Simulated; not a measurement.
All-electron atom: Nb3+ in [Kr] 4d1 5d1 (not the ground configuration).

Method: scalar-relativistic Kohn-Sham, exchange-only PBE, spin-unpolarised, spherical densities, point nucleus; computed with a radial shooting solver on a logarithmic mesh with Libxc functionals.

Energy parts (eV):
| part | energy |
|---|---|
| total | -103819.415 |
| kinetic | 106949.966 |
| electron-nucleus | -248776.080 |
| Hartree | 41149.779 |
| exchange | -3143.080 |

Orbitals (lengths in bohr, moments of r in powers of bohr; <r^-3> diverges for s and p1/2):
orbital  occ.  eigenvalue (eV)      <r>      <r^4>  <r^-3>
1s          2        -18847.77  0.03609  7.987e-06       -
2s          2        -2669.314   0.1580   0.001493       -
2p          6        -2387.637   0.1377   0.001071    2347
3s          2        -476.6518   0.4432    0.07873       -
3p          6        -384.6087   0.4458    0.08773   384.2
3d         10        -234.1875   0.4328    0.09979   50.57
4s          2         -94.7223    1.138      3.204       -
4p          6         -70.1221    1.257      5.020   56.18
4d          1         -35.2414    1.650      17.19   4.573
5s          0         -28.5669    2.712      96.21       -
5p          0         -22.4936    3.117      169.5   9.934
5d          1         -14.2373    4.213      575.9  0.9145

The highest occupied level is 5d at -14.237 eV. The configuration is held as typed, so some empty levels lie below it. The density falls to 0.001 e/bohr^3 at r = 4.67 bohr.

The calculation behind this took 0.16 s (wall time) on one thread (processor not recorded).
